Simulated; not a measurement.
Results of a calculation; reference values are marked as such.
Valence configurations of neutral plutonium (all share [Rn]). Level of theory: scalar-relativistic Kohn-Sham, r2SCAN, spin-polarised, spherical densities, finite nucleus; open shells are filled with parallel spins first (spin-orbit coupling, left out, can overturn this in heavy ions); meta-GGA in the generalised Kohn-Sham scheme; Fermi nuclear charge, rms radius 5.8948 fm (a radial shooting solver on a logarithmic mesh with Libxc functionals). Energies are relative to 5f6 7s2; eigenvalues in eV for spin up.

| valence | E (eV) | moment (Bohr magnetons) | e(5f) | e(6d) | e(7p) | e(7s) |
|---|---|---|---|---|---|---|
| 5f6 7s2 | 0.000 | 6 | -3.166 | - | - | -4.076 |
| 5f6 6d1 7s1 | 1.307 | 8 | -2.293 | -1.378 | - | -4.130 |
| 5f5 7s2 7p1 | 4.461 | 6 | -9.017 | - | -2.275 | -6.030 |
| 5f5 6d1 7s2 | 2.723 | 6 | -6.429 | -2.667 | - | -4.759 |
| 5f6.5 7s1.5 | 0.462 | 7 | -1.298 | - | - | -3.775 |
| 5f6 6d2 | 3.923 | 8 | -1.908 | -1.162 | - | - |
| 5f5 7s1.5 7p1.5 | 5.749 | 7 | -9.588 | - | -2.684 | -6.607 |
| 5f6 7s1 7p1 | 1.847 | 8 | -4.408 | - | -1.963 | -5.263 |
| 5f4 7s2 7p2 | 13.798 | 6 | -15.201 | - | -3.308 | -7.843 |

NIST lists [Rn] 5f6 7s2 as the ground configuration; this level of theory agrees among the configurations tried. The energies are those of spherical high-spin densities, not of single terms. No valid solution was reached for [Rn] 5f7 7s1.

Time and hardware: 10 timed runs behind this (1 unconverged or failed) lasted 0.4 to 5.1 s of wall time each (median 0.43 s), on one thread (processor not recorded).
